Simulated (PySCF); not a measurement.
Er(III) with different ligands

Computed with PySCF 2.14.0, BP86, def2-SVP on the ligands, density fitting, scalar-relativistic core potentials, no spin-orbit coupling, vacuum. The metal has lcecp-1-SVP with ECP57. Each complex is relaxed within the symmetry of a template of the same shape. Distances are means of the shortest metal–ligand contacts, charges and spins Mulliken's; removal energies are rigid, with the ligand's formal charge and no counterpoise, so too large; for an anion taken off a cation in vacuum most of it is the attraction of opposite charges, and multiply charged cations can part far more cheaply with an electron moved from ligand to metal. lcecp potentials hold a fixed number of 4f electrons in the core, out of states, spins and gaps. Ligands: NC cyanide bound by N.

```csv
complex,point group,M–first ligand (Å),charge on M (e),dipole (D),removal of one first-named ligand (eV),"strongest infrared band, degenerate modes summed (cm⁻¹)",unstable modes (below −25 cm⁻¹)
Er(CN)3,D3h,2.323,1.21,0.00,8.97,2162,"0 (lowest -19 cm⁻¹, within noise)"
Er(OH)3,"C3v, nearly planar",2.032,0.85,0.11,11.41,352,0
Er(NC)3,D3h,2.180,1.19,0.00,9.06,–,not given
```

Question: A further member has point group C3, M–first ligand (Å) 2.347, charge on M (e) 0.86, dipole (D) 4.00, removal of one first-named ligand (eV) 9.48, unstable modes (below −25 cm⁻¹) 3 (soft). Which complex is it?

Answer: Er(CH3)3. This is one of several that fit.

Members with unstable modes aren't minima as they stand: saddle points kept by symmetry or, where the modes are soft, flat surfaces and noise. Moved off a saddle point of the template and relaxed again: Er(CH3)3. One start shape was tried for each, so a minimum needn't be the lowest isomer.

Run times: 15 timed runs behind this (inputs of 7 to 13 atoms) took 1.1 s to 2.8 min of wall time each (median 19 s), on 2 threads of various Arm Neoverse and Intel Xeon processors. The hosts were shared, so the times are rough.
